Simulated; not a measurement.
Ionisation ladder of antimony, from Sb to Sb21+. Each ion is in the ground configuration listed by NIST, and IE = E(next ion) - E(this ion). Calculated with a radial shooting solver on a logarithmic mesh with Libxc functionals: scalar-relativistic Kohn-Sham, PBEsol, spin-polarised, spherical densities, finite nucleus; open shells are filled with parallel spins first (spin-orbit coupling, left out, can overturn this in heavy ions); Fermi nuclear charge, rms radius 4.6802 fm.

species      configuration  E (hartree)  IE, Delta-SCF (eV)  IE, NIST (eV)       kind  error (eV)
Sb       [Kr] 4d10 5s2 5p3  -6478.49949               8.985          8.608       exp.      +0.377
Sb+      [Kr] 4d10 5s2 5p2  -6478.16928              16.566          16.63       exp.      -0.060
Sb2+     [Kr] 4d10 5s2 5p1  -6477.56050              24.699         25.324       exp.      -0.624
Sb3+         [Kr] 4d10 5s2  -6476.65281              43.971          43.80       exp.      +0.167
Sb4+         [Kr] 4d10 5s1  -6475.03692              55.677           55.0  semi-emp.      +0.677
Sb5+             [Kr] 4d10  -6472.99083              99.525          99.51       exp.      +0.015
Sb6+              [Kr] 4d9  -6469.33337              119.93            117     theory        +2.9
Sb7+              [Kr] 4d8  -6464.92588              141.16            139     theory        +2.2
Sb8+              [Kr] 4d7  -6459.73829              163.12            162     theory        +1.1
Sb9+              [Kr] 4d6  -6453.74364              185.73            185     theory        +0.7
Sb10+             [Kr] 4d5  -6446.91815              215.72            214     theory        +1.7
Sb11+             [Kr] 4d4  -6438.99056              240.46            238     theory        +2.5
Sb12+             [Kr] 4d3  -6430.15375              265.83            265     theory        +0.8
Sb13+             [Kr] 4d2  -6420.38459              291.78            292     theory        -0.2
Sb14+             [Kr] 4d1  -6409.66176              318.25            317     theory        +1.3
Sb15+                 [Kr]  -6397.96614              423.84            420     theory        +3.8
Sb16+    [Ar] 3d10 4s2 4p5  -6382.39039              452.30            447     theory        +5.3
Sb17+    [Ar] 3d10 4s2 4p4  -6365.76856              480.58            479     theory        +1.6
Sb18+    [Ar] 3d10 4s2 4p3  -6348.10746              517.91            510     theory        +7.9
Sb19+    [Ar] 3d10 4s2 4p2  -6329.07475              547.88            552     theory        -4.1
Sb20+    [Ar] 3d10 4s2 4p1  -6308.94040              577.59            584     theory        -6.4
Sb21+        [Ar] 3d10 4s2  -6287.71446              661.95            657     theory        +5.0

Reference values: NIST Atomic Spectra Database (exp. = measured, semi-emp. = semi-empirical, theory = theoretical value adopted there). Errors are taken from the NIST values before rounding. The ionisation energy per charge of the ion left behind rises most, in proportion, at Sb5+ ([Kr] 4d10), from 11.135 to 16.587 eV. Against the entries that are not theoretical the mean signed error is +0.5 % and the largest +4.4 %. Open shells are spherical and high-spin; term and fine-structure splittings are not resolved. Spin-orbit splitting is averaged out at the scalar-relativistic level.

Cost: 23 timed runs behind this needed 0.14 to 0.26 s of wall time each (median 0.17 s), on one thread (processor not recorded).
